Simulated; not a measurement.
Relaxation of [H9Si4]+ (intended: bonds 9 H–Si, 3 Si–Si; bond Si1-Si2 stretched by 1.4 A). Method: B3LYP (VWN5)/def2-TZVP, restricted.

Input:
```yaml
crystal:
  periodic: [false, false, false]
  atoms:
    - { symbol: Si, position_ang: [3.0076, 2.3702, -0.2032] }
    - { symbol: Si, position_ang: [1.0029, -0.8223, -0.1973] }
    - { symbol: Si, position_ang: [-1.0162, -1.7498, 0.6375] }
    - { symbol: Si, position_ang: [-2.9082, -0.5527, -0.1011] }
    - { symbol: H, position_ang: [4.3601, 2.1666, -0.7334] }
    - { symbol: H, position_ang: [3.0489, 2.8541, 1.179] }
    - { symbol: H, position_ang: [2.2358, 3.2796, -1.0584] }
    - { symbol: H, position_ang: [1.6909, -1.7666, -1.0945] }
    - { symbol: H, position_ang: [-0.9163, -3.172, 0.2598] }
    - { symbol: H, position_ang: [-0.7608, -1.7165, 2.0898] }
    - { symbol: H, position_ang: [-4.0356, -0.7883, 0.7891] }
    - { symbol: H, position_ang: [-2.5112, 0.859, -0.0932] }
    - { symbol: H, position_ang: [-3.1981, -0.9612, -1.4737] }
basis:
  gaussian: { orbitals: def2-TZVP }
hamiltonian:
  xc: b3lyp5
total_charge: 1
magnetization:
  spin_polarized: false
relax:
  f_tol: 0.004
  max_steps: 150
  escape_saddle: false
```

Output:

```
[...]
reference -31645.46234247 eV, -1162.9492910210 hartree; 32, 32 occupied and 170, 170 virtual orbitals, 1440 factors
relax step  26: F+E_penalty+E_count = -31645.46196980 eV  Δ(F+E_penalty+E_count) = -9.560e-5 eV  max|allowed force component| = 1.702e-2 eV/Å  Δτ_max = 0.0429 Å  (28 SCF iters, accepted)
these checks for a lower state are left out or cut short: starts, cluster_reference, orbital_swaps, neighbouring_geometries, increment
integrals: 0.15 GiB planned
1440 factors; their error is unknown
mean field: 1.25 GiB planned
mean field evaluation 192: about -31645.3628 eV, gradient 3.6e-1 eV
mean field -31645.46201145 eV, -1162.9492788561 hartree, gradient 1.2e-5 eV, S^2 0.000000; 0 other end points of the search recorded, 0 dependent functions left out
the calculation of the forces begins
reference -31645.46238425 eV, -1162.9492925564 hartree; 32, 32 occupied and 170, 170 virtual orbitals, 1440 factors
relax step  27: F+E_penalty+E_count = -31645.46201145 eV  Δ(F+E_penalty+E_count) = -4.165e-5 eV  max|allowed force component| = 1.782e-2 eV/Å  Δτ_max = 0.0112 Å  (24 SCF iters, accepted)
these checks for a lower state are left out or cut short: starts, cluster_reference, orbital_swaps, neighbouring_geometries, increment
integrals: 0.15 GiB planned
1440 factors; their error is unknown
mean field: 1.25 GiB planned
mean field -31645.46205176 eV, -1162.9492803378 hartree, gradient 1.7e-5 eV, S^2 0.000000; 0 other end points of the search recorded, 0 dependent functions left out
the calculation of the forces begins
reference -31645.46242455 eV, -1162.9492940373 hartree; 32, 32 occupied and 170, 170 virtual orbitals, 1440 factors
relax step  28: F+E_penalty+E_count = -31645.46205176 eV  Δ(F+E_penalty+E_count) = -4.032e-5 eV  max|allowed force component| = 1.339e-2 eV/Å  Δτ_max = 0.0021 Å  (23 SCF iters, accepted)
these checks for a lower state are left out or cut short: starts, cluster_reference, orbital_swaps, neighbouring_geometries, increment
integrals: 0.15 GiB planned
1440 factors; their error is unknown
mean field: 1.25 GiB planned
mean field -31645.46208423 eV, -1162.9492815309 hartree, gradient 1.2e-5 eV, S^2 0.000000; 0 other end points of the search recorded, 0 dependent functions left out
the calculation of the forces begins
reference -31645.46245706 eV, -1162.9492952319 hartree; 32, 32 occupied and 170, 170 virtual orbitals, 1440 factors
relax step  29: F+E_penalty+E_count = -31645.46208423 eV  Δ(F+E_penalty+E_count) = -3.247e-5 eV  max|allowed force component| = 6.166e-3 eV/Å  Δτ_max = 0.0103 Å  (24 SCF iters, accepted)
these checks for a lower state are left out or cut short: starts, cluster_reference, orbital_swaps, neighbouring_geometries, increment
integrals: 0.15 GiB planned
1440 factors; their error is unknown
mean field: 1.25 GiB planned
mean field -31645.46212006 eV, -1162.9492828477 hartree, gradient 1.3e-5 eV, S^2 0.000000; 0 other end points of the search recorded, 0 dependent functions left out
the calculation of the forces begins
reference -31645.46249299 eV, -1162.9492965525 hartree; 32, 32 occupied and 170, 170 virtual orbitals, 1440 factors
relax step  30: F+E_penalty+E_count = -31645.46212006 eV  Δ(F+E_penalty+E_count) = -3.583e-5 eV  max|allowed force component| = 8.292e-3 eV/Å  Δτ_max = 0.0188 Å  (28 SCF iters, accepted)
these checks for a lower state are left out or cut short: starts, cluster_reference, orbital_swaps, neighbouring_geometries, increment
integrals: 0.15 GiB planned
1440 factors; their error is unknown
mean field: 1.25 GiB planned
mean field -31645.46214742 eV, -1162.9492838531 hartree, gradient 1.5e-5 eV, S^2 0.000000; 0 other end points of the search recorded, 0 dependent functions left out
the calculation of the forces begins
reference -31645.46252047 eV, -1162.9492975625 hartree; 32, 32 occupied and 170, 170 virtual orbitals, 1440 factors
relax step  31: F+E_penalty+E_count = -31645.46214742 eV  Δ(F+E_penalty+E_count) = -2.736e-5 eV  max|allowed force component| = 1.317e-2 eV/Å  Δτ_max = 0.0323 Å  (27 SCF iters, accepted)
these checks for a lower state are left out or cut short: starts, cluster_reference, orbital_swaps, neighbouring_geometries, increment
integrals: 0.15 GiB planned
1440 factors; their error is unknown
mean field: 1.25 GiB planned
mean field evaluation 224: about -31645.3632 eV, gradient 2.8e-1 eV
mean field -31645.46216417 eV, -1162.9492844687 hartree, gradient 1.3e-5 eV, S^2 0.000000; 0 other end points of the search recorded, 0 dependent functions left out
the calculation of the forces begins
reference -31645.46253724 eV, -1162.9492981787 hartree; 32, 32 occupied and 170, 170 virtual orbitals, 1440 factors
relax step  32: F+E_penalty+E_count = -31645.46216417 eV  Δ(F+E_penalty+E_count) = -1.675e-5 eV  max|allowed force component| = 8.778e-3 eV/Å  Δτ_max = 0.0102 Å  (23 SCF iters, accepted)
these checks for a lower state are left out or cut short: starts, cluster_reference, orbital_swaps, neighbouring_geometries, increment
integrals: 0.15 GiB planned
1440 factors; their error is unknown
mean field: 1.25 GiB planned
mean field -31645.46218069 eV, -1162.9492850759 hartree, gradient 2.3e-5 eV, S^2 0.000000; 0 other end points of the search recorded, 0 dependent functions left out
the calculation of the forces begins
reference -31645.46255374 eV, -1162.9492987851 hartree; 32, 32 occupied and 170, 170 virtual orbitals, 1440 factors
relax step  33: F+E_penalty+E_count = -31645.46218069 eV  Δ(F+E_penalty+E_count) = -1.652e-5 eV  max|allowed force component| = 3.151e-3 eV/Å  Δτ_max = 0.0104 Å  (23 SCF iters, accepted)
these checks for a lower state are left out or cut short: starts, cluster_reference, orbital_swaps, neighbouring_geometries, increment
integrals: 0.15 GiB planned
1440 factors; their error is unknown
mean field: 1.25 GiB planned
mean field -31645.46218152 eV, -1162.9492851061 hartree, gradient 2.3e-5 eV, S^2 0.000000; 0 other end points of the search recorded, 0 dependent functions left out
the calculation of the forces begins
reference -31645.46255453 eV, -1162.9492988140 hartree; 32, 32 occupied and 170, 170 virtual orbitals, 1440 factors
relax step  34: F+E_penalty+E_count = -31645.46218152 eV  Δ(F+E_penalty+E_count) = -8.226e-7 eV  max|allowed force component| = 6.012e-3 eV/Å  Δτ_max = 0.0093 Å  (23 SCF iters, accepted)
these checks for a lower state are left out or cut short: starts, cluster_reference, orbital_swaps, neighbouring_geometries, increment
integrals: 0.15 GiB planned
1440 factors; their error is unknown
mean field: 1.25 GiB planned
mean field -31645.46218558 eV, -1162.9492852553 hartree, gradient 6.6e-5 eV, S^2 0.000000; 0 other end points of the search recorded, 0 dependent functions left out
the calculation of the forces begins
reference -31645.46255859 eV, -1162.9492989632 hartree; 32, 32 occupied and 170, 170 virtual orbitals, 1440 factors
relax step  35: F+E_penalty+E_count = -31645.46218558 eV  Δ(F+E_penalty+E_count) = -4.060e-6 eV  max|allowed force component| = 2.016e-3 eV/Å  Δτ_max = 0.0024 Å  (20 SCF iters, accepted)
integrals: 0.15 GiB planned
1440 factors; their error is unknown
mean field: 1.25 GiB planned
mean field evaluation 256: about -31645.4622 eV, gradient 2.6e-2 eV
mean field -31645.46218558 eV, -1162.9492852553 hartree, gradient 6.6e-5 eV, S^2 0.000000; 1 other end points of the search recorded, 0 dependent functions left out
the calculation of the forces begins
reference -31645.46255859 eV, -1162.9492989632 hartree; 32, 32 occupied and 170, 170 virtual orbitals, 1440 factors
Total energy: -31645.46255859 eV, -1162.9492989632 hartree
Atom 0 at     2.384428     1.651776    -0.099385 Å, force    -0.000249    -0.002016     0.000749 eV/Å
Atom 1 at     1.129178    -0.327912    -0.480190 Å, force     0.000880     0.000759     0.000739 eV/Å
Atom 2 at    -0.554435    -1.343911     0.768831 Å, force     0.001116     0.000817     0.000078 eV/Å
Atom 3 at    -2.579227    -0.407987    -0.115526 Å, force     0.001065    -0.000772    -0.000719 eV/Å
Atom 4 at     3.780417     1.163781    -0.118229 Å, force    -0.001573     0.000234     0.000092 eV/Å
Atom 5 at     1.971720     2.211193     1.199026 Å, force     0.000400    -0.000064    -0.000120 eV/Å
Atom 6 at     2.067775     2.518440    -1.253598 Å, force    -0.000034     0.000278    -0.000517 eV/Å
Atom 7 at     1.371470    -0.933146    -1.814083 Å, force     0.000075    -0.000064    -0.000824 eV/Å
Atom 8 at    -0.436457    -2.794988     0.506018 Å, force     0.000094     0.000327    -0.000311 eV/Å
Atom 9 at    -0.317640    -0.977194     2.180975 Å, force    -0.000397     0.000004     0.000089 eV/Å
Atom 10 at    -3.638931    -1.048009     0.689868 Å, force    -0.001333    -0.000556     0.001028 eV/Å
Atom 11 at    -2.525670     1.054333     0.082146 Å, force     0.000145     0.001327     0.000069 eV/Å
Atom 12 at    -2.652830    -0.766275    -1.545453 Å, force    -0.000188    -0.000274    -0.000353 eV/Å
Dipole moment:     0.383312     0.028735    -0.112461 e Å
```

Vibrations at the relaxed geometry, end of the output:

```
Atom 5 at     1.971720     2.211193     1.199026 Å, force     0.000393    -0.000092    -0.000120 eV/Å
Atom 6 at     2.067775     2.518440    -1.253598 Å, force    -0.000065     0.000286    -0.000500 eV/Å
Atom 7 at     1.371470    -0.933146    -1.814083 Å, force     0.000104    -0.000059    -0.000831 eV/Å
Atom 8 at    -0.436457    -2.794988     0.506018 Å, force     0.000061     0.000353    -0.000330 eV/Å
Atom 9 at    -0.317640    -0.977194     2.180975 Å, force    -0.000403     0.000084     0.000062 eV/Å
Atom 10 at    -3.638931    -1.048009     0.689868 Å, force    -0.001334    -0.000545     0.001004 eV/Å
Atom 11 at    -2.525670     1.054333     0.082145 Å, force     0.000119     0.001304     0.000065 eV/Å
Atom 12 at    -2.652830    -0.766275    -1.545453 Å, force    -0.000209    -0.000275    -0.000341 eV/Å
Dipole moment:     0.383307     0.028736    -0.112458 e Å
Vibrations: 30.04 42.42 59.25 83.29 107.11 313.09 326.34 368.84 388.19 402.56 446.26 473.56 538.79 554.63 635.43 646.95 765.37 841.20 854.08 911.25 917.59 930.65 931.73 943.82 2226.21 2231.74 2236.23 2242.65 2258.41 2258.64 2269.23 2273.78 2289.44 cm⁻¹, zero-point energy 2.033265 eV
```

Outcome: the intended bonds are there; minimum. Bonds are judged by distance (1.2 times the sum of covalent radii, 1.32 for bridging hydrogen, 1.5 where pieces are held stiffly; atoms across a flat four-ring of two O, N, S or halogen bridges, and doubly bridged s-block atoms, are not joined).
